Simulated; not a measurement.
A set of 12 reactions (redistribution), with CCSD(T)/CBS values in kJ/mol:

```json
{"reaction": "`[F][Sn]([Cl])([Cl])[Br]` + `FCO[SiH3]` → `[F][SnH]([Cl])[Cl]` + `FCO[SiH2]Br`", "ΔE": "-13.3"}
{"reaction": "`[SiH3]O[SiH2]BS` + `[CH3][Al]([Cl])[Br]` → `[SiH3]O[SiH2]Br` + `[CH3][Al]([Cl])[BH]S`", "ΔE": "71.6"}
{"reaction": "`F[SiH2][AlH][GeH3]` + `[CH3][GeH2][CH3]` → `[CH3][AlH][SiH2]F` + `[CH3][GeH2][GeH3]`", "ΔE": "-12.2"}
{"reaction": "`Cl[SiH2][O][GeH3]` + `C[O][Al]([CH3])[OH]` → `[SiH3][O][GeH3]` + `C[O][Al]([OH])[CH2]Cl`", "ΔE": "190.5"}
{"reaction": "`O[SiH2]S[SiH](Cl)Cl` + `CC[SiH](O)O` → `O[SiH](O)C[SiH](Cl)Cl` + `CS[SiH2]O`", "ΔE": "44.8"}
{"reaction": "`[F][Sn]([Cl])([Cl])[Br]` + `[Cl][Al]([Cl])[Cl]` → `[F][Sn]([Cl])([Cl])[Cl]` + `[Cl][Al]([Cl])[Br]`", "ΔE": "16.4"}
{"reaction": "`[SiH3]BCS[SiH3]` + `BS[CH2][GeH3]` → `BSCB[SiH3]` + `[SiH3]S[CH2][GeH3]`", "ΔE": "2.1"}
{"reaction": "`O[SiH2]S[SiH](Cl)Cl` + `C=C[SiH2][GeH3]` → `O[SiH2][GeH3]` + `C=C[SiH2]S[SiH](Cl)Cl`", "ΔE": "15.3"}
{"reaction": "`O[SiH2]S[SiH](Cl)Cl` + `CO[Si](F)(Cl)Cl` → `CO[SiH](Cl)Cl` + `O[SiH2]S[Si](F)(Cl)Cl`", "ΔE": "3.4"}
{"reaction": "`C[O][Zn][Cl]` + `C[O][Al]([F])[O]C` → `C[O][Zn][F]` + `C[O][Al]([Cl])[O]C`", "ΔE": "78.5"}
{"reaction": "`[SiH3][O][Sn][O][SiH3]` + `C[S][GeH2][OH]` → `C[S][Sn][O][SiH3]` + `[OH][GeH2][O][SiH3]`", "ΔE": "-9.1"}
{"reaction": "`[F][Zr]([F])([Cl])[Cl]` + `C[Se][SnH2][Cl]` → `C[Se][Zr]([F])([F])[Cl]` + `[Cl][SnH2][Cl]`", "ΔE": "53.4"}
```

Isolated molecules relaxed with PBE0-D4/def2-TZVP; ΔE leaves out vibrations. CCSD(T)/CBS is the MP2 limit (def2-TZVPP, def2-QZVPP) plus CCSD(T) − MP2 in def2-TZVPP, frozen cores. This one scheme is used for every species. DFT in def2-TZVPP. B3LYP here is the variant with VWN-RPA as its local correlation; programs differ in this. def2 core potentials past Kr. For Br, Ge, Se, Sn, Zr outer-core shells are correlated without core-valence functions, which leaves a few kJ/mol of doubt a bond. Scalar relativity is left out up to krypton. One conformer a species, not always the lowest. Close contacts that the SMILES don't draw, and that count in the energies: H···Zr 2.72 Å in `C[Se][Zr]([F])([F])[Cl]`.

(1) Give the mean, mean absolute and largest difference (level minus CCSD(T)/CBS, kJ/mol) for: PBE-D4, PBE0-D4, ωB97X-V, B2PLYP, PBE, r2SCAN, PBE0, B3LYP, MP2/def2-TZVPP, CCSD/def2-TZVPP, CCSD(T)/def2-TZVPP, MP2/def2-QZVPP, SCS-MP2/def2-QZVPP, CCSD/CBS(def2). (Estimate.)

The largest T1 diagnostic in the set is 0.017, for `C[O][Zn][F]` (customary mark 0.02).

CCSD(T)/CBS is a level of theory with its own doubt, and the functionals carry their triple-zeta basis error, so these figures describe this set and don't rank the functionals.

Results:

(1) Computed: 
| level | mean | mean absolute | largest |
| --- | --- | --- | --- |
| PBE-D4 | -1.6 | 2.2 | -9.7 |
| PBE0-D4 | -0.7 | 1.4 | -3.8 |
| ωB97X-V | -1.3 | 2.3 | -5.0 |
| B2PLYP | -0.9 | 1.6 | -5.2 |
| PBE | -1.5 | 2.6 | -8.9 |
| r2SCAN | -0.5 | 2.5 | -5.0 |
| PBE0 | -0.5 | 1.8 | -4.6 |
| B3LYP | -0.9 | 2.6 | -5.5 |
| MP2/def2-TZVPP | -0.9 | 2.3 | -4.7 |
| CCSD/def2-TZVPP | -1.0 | 1.6 | -3.9 |
| CCSD(T)/def2-TZVPP | -1.5 | 2.0 | -4.7 |
| MP2/def2-QZVPP | 0.0 | 1.7 | 6.3 |
| SCS-MP2/def2-QZVPP | -0.5 | 0.9 | -1.7 |
| CCSD/CBS(def2) | 0.5 | 0.7 | 2.4 |

Wall-clock times of runs on species here (4 to 14 atoms): PBE-D4/def2-TZVPP single point (45 runs), 0.5 to 18 s each on 2 to 4 threads, plus one NVIDIA H100 GPU for 9 of the runs; PBE0-D4/def2-TZVPP single point (45 runs), 0.55 to 13 s each on 2 to 4 threads, plus one NVIDIA H100 GPU for 9 of the runs; MP2/def2-QZVPP single point (41 runs), 2.6 to 43 s each on 2 to 4 threads, plus one NVIDIA H100 GPU for 11 of the runs; PBE0-D4/def2-TZVP relaxation (45 runs), 2.1 s to 6.3 min each on 2 to 4 threads, plus one NVIDIA H100 GPU for 10 of the runs; CCSD(T)/def2-TZVPP single point (43 runs), 2 s to 17 min each on 2 to 4 threads, plus one NVIDIA H100 GPU for 12 of the runs; PBE0-D4/def2-TZVP vibrational analysis (29 runs), 11 s to 7.6 min each on 2 to 4 threads, plus one NVIDIA H100 GPU for 3 of the runs. They ran on various AMD EPYC, Arm Neoverse and Intel Xeon processors (where recorded). Some hosts and some GPUs were shared, so the times are rough. The program was a development build.
